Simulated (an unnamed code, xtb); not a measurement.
One start relaxed at several levels (xtb for GFN2-xTB, else the unnamed code in def2-TZVP; the unnamed code runs restricted): B2H8Si2, drawn as B[SiH2]B[SiH3].

```xyz
12

Si    -0.7431     0.9467    -0.3319
B     -0.1166    -0.8870    -0.3799
Si     0.2630    -1.8199     1.2761
B      0.5378     2.0809    -1.2438
H     -0.8747     1.3856     1.0654
H     -2.0487     1.0370    -1.0018
H      0.0499    -1.4282    -1.4162
H      0.7314    -3.1809     0.9757
H      1.3039    -1.0911     2.0160
H     -0.9607    -1.8864     2.0884
H      1.6521     2.1402    -0.8573
H      0.2057     2.7031    -2.1909
```
Charge 0, spin multiplicity 1.

Saddle points are followed down their imaginary modes. Bonds are judged by distance (1.2 times the sum of covalent radii, 1.32 for bridging hydrogen, 1.5 where pieces are held stiffly; atoms across a flat four-ring of two O, N, S or halogen bridges, and doubly bridged s-block atoms, are not joined).

```tsv
level	first stationary point	lowering from it (kcal/mol)	final structure	point group	B–Si bonds (Å)	B–H bonds (Å)	Si–H bonds (Å)	lowest mode (cm⁻¹)	rough cost (core-s, shared machine)
GFN2-xTB	probably a shallow saddle point (42i cm⁻¹; another run reaches a lower structure with the same bonds)	0.1	same bonds	C1	1.955 to 1.964	1.170 to 1.176	1.471 to 1.482	24	-
PBE	minimum	0.0	same bonds	C1	2.005 to 2.010	1.201 to 1.203	1.497 to 1.506	42	300
PBE0	minimum	0.0	same bonds	C1	2.005 to 2.011	1.195 to 1.197	1.488 to 1.495	40	500
```

GFN2-xTB: Another start of this set ends 12.2 kcal/mol lower at this level (bonds 4 B–H, 3 B–Si, 4 H–Si; Cs).
PBE: Another start of this set ends 34.5 kcal/mol lower at this level (bonds 1 B–B, 5 B–H, 3 B–Si, 4 H–Si, 1 Si–Si; C1).
PBE0: Another start of this set ends 16.5 kcal/mol lower at this level (bonds 1 B–B, 2 B–H, 4 B–Si, 6 H–Si; C2).
